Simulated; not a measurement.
The gradient vanishes at this geometry of SiH5.

```xyz
6

Si     0.0000     0.0000     0.0743
H      0.0000     0.0000     1.5546
H      1.4712     0.0000    -0.4072
H      0.0000     1.4712    -0.4072
H     -1.4712     0.0000    -0.4072
H      0.0000    -1.4712    -0.4072
```
Charge 0, spin multiplicity 2.

Task: A frequency calculation with PBE0-D3(BJ)/def2-TZVP, unrestricted as run follows. What does it show?

Result: First-order saddle, 353i cm⁻¹. Modes (cm⁻¹): 353i, 46, 46, 822, 904, 904, 1041, 1618, 1849, 1849, 1965, 2263. The lowest imaginary mode moves mainly H4, H3, H6, H5. Stepping along it and relaxing lowers the energy by 1.27 kcal/mol: the bonds are kept, in a shape that is trigonal bipyramidal (that point against this one: H–Si 1.50/1.59 against 1.48/1.55 Å; sorted bond angles differing by up to 36°), and the point group is then D3h (first-order saddle, 423i cm⁻¹). Further pushes lead 5.89 kcal/mol lower still, to a minimum of the loosely bound pieces (complex of H4Si + H (closest contact H···H 3.2 Å), [H].[SiH4]; C3v). The finite-difference Hessian keeps the D3 coordination weights fixed. At the final point <S²> = 0.75. At the end point: Which piece holds the spin is not read from the run. At the end point: Distances between the pieces and their soft modes are only loosely converged.
